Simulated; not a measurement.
Born–Oppenheimer molecular dynamics of C2H2SSi (6 atoms, charge 0, multiplicity 1). It starts at the highest image of a converged band. Of that band: Neighbouring images differ by up to 2.2 eV, so the band resolves the path poorly. A vibrational analysis at the climbing image gives one clearly imaginary mode, 1256i cm⁻¹: a first-order saddle point.

Level of theory: RKS PBE/STO-3G.

```json
{
  "ensemble": "NVE (velocity Verlet)",
  "time step": "0.5 fs",
  "steps asked": "200",
  "starting velocities drawn for": "100 K",
  "seed": "7552"
}
```

First frame:

```xyz
6
Properties=species:S:1:pos:R:3
C -0.294 0.284 -0.543
C 0.193 -1.017 -0.560
S -0.188 -0.628 1.287
Si -1.277 1.265 0.665
H 1.239 -1.329 -0.769
H 0.327 1.424 -0.079
```

(1) How far do the bonds stretch over the last three quarters of this one trajectory? (Pairs bonded in most of those frames.)

Results:

(1) 
```
  bond  mean (Å)  spread (Å)  shortest  longest
 C1–C2     1.364       0.038      1.27     1.42
 C1–S3     2.121       0.048      2.04     2.20
C1–Si4     1.953       0.120      1.81     2.22
 C2–S3     1.844       0.064      1.73     1.94
 C2–H5     1.114       0.011      1.09     1.14
S3–Si4     2.366       0.077      2.20     2.47
Si4–H6     1.541       0.043      1.45     1.61
```

Mean temperature of the second half: 1788 K. The conserved energy stayed within 0.25 meV per atom of its start (net change -0.0078 meV per atom), so the integration is sound. The system heated up, since it started high on the potential surface and ran downhill. A run of 0.1 ps of so small a system gives no equilibrium averages. The orbitals stay closed-shell, which can raise the energy where a bond breaks towards radicals; this wasn't checked here. Limits of this set-up: minimal basis.

Time of the run: 4.3 min on 1 thread of Intel(R) Xeon(R) Platinum 8259CL CPU @ 2.50GHz (Skylake/Cascade Lake), with other jobs on the host, peak memory 0.1 GiB.
